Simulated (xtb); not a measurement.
xtb input:

```bash
xtb mol.xyz --gfn 1 --sp --chrg 0 --uhf 1
```
mol.xyz:
```
9

O      2.49725832    -1.15052109     0.68497655
C      1.27517694    -0.68075474     0.31424276
C      0.96372310     0.56864824    -0.11092627
Se    -0.86373193     0.86978104    -0.30301051
C     -1.04814633    -0.96931685     0.07268414
C      0.14238000    -1.56221674     0.33865055
H      3.14481875    -0.43988041     0.60616588
H     -2.00812504    -1.45001954    -0.02616333
H      0.25332290    -2.61664623     0.55463507
```

Question: Which total energy does the run end on?

Answer: -17.98245 Eh (GFN1-xTB).
